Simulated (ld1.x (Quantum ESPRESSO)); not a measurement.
Cutoff test, Cr, PAW

ld1.x (Quantum ESPRESSO) 7.5 input, shortened:

```
&input
   title='Cr', zed=24., rel=1, dft='PBE', iswitch=3,
   config='[Ar] 3d5 4s1 4p0'
 /
 &inputp
   pseudotype=3, lpaw=.true., tm=.true., lloc=-1, rcloc=1.85,
   nlcc=.false.,
   which_augfun='PSQ', rmatch_augfun_nc=.true.
 /
6
3S  1  0   2.00   0.00  1.40  1.70  0.0
4S  2  0   1.00   0.00  1.40  1.70  0.0
3P  2  1   6.00   0.00  1.35  1.80  0.0
4P  3  1   0.00   0.00  1.35  1.80  0.0
3D  3  2   5.00   0.00  1.70  2.15  0.0
3D  3  2   0.00   0.20  1.70  2.15  0.0
 &test
   configts(1)='3s2 3p6 3d5 4s1 4p0'
 /
```

The pseudo-atom Hamiltonian at the reference potential is diagonalised in spherical Bessel functions j_l(qr) that vanish at 20 bohr, with q² up to the cutoff. All-electron valence levels (Ry): 3s -5.4382, 4s -0.2945, 3p -3.3400, 4p -0.0727, 3d -0.2141.

Task: How do the lowest levels (Ry) of each channel move with the cutoff, and are there ghosts?

Result:

```tsv
cutoff (Ry)	s #1	s #2	p #1	p #2	p #3	d #1	f #1	Σ f·Δε (mRy)
8	-5.2887	-0.2210	-3.0243	-0.0401	0.0623	-0.0062	0.1052	3306.6
12	-5.4055	-0.2408	-3.2572	-0.0472	0.0588	-0.1554	0.1052	909.6
15	-5.4252	-0.2492	-3.3141	-0.0503	0.0574	-0.1915	0.1052	339.9
21	-5.4375	-0.2722	-3.3361	-0.0540	0.0559	-0.2134	0.1052	50.7
30	-5.4378	-0.2908	-3.3395	-0.0644	0.0518	-0.2138	0.1052	9.0
40	-5.4382	-0.2943	-3.3398	-0.0719	0.0492	-0.2141	0.1052	1.6
45	-5.4382	-0.2943	-3.3399	-0.0723	0.0491	-0.2141	0.1052	0.8
55	-5.4382	-0.2944	-3.3399	-0.0724	0.0491	-0.2141	0.1052	0.5
400	-5.4383	-0.2945	-3.3400	-0.0726	0.0490	-0.2141	0.1052	0.0
```

Result: no extra level below or beside the all-electron valence levels (s, p, d, f tested); 10 mRy is reached at 30 Ry and 1 mRy at 45 Ry.

Test run stopped at test 3 of 7 (negative rho), 1 before it not solved.

Timing: the calculation behind this needed 1.1 s of wall time on one thread (processor not recorded).
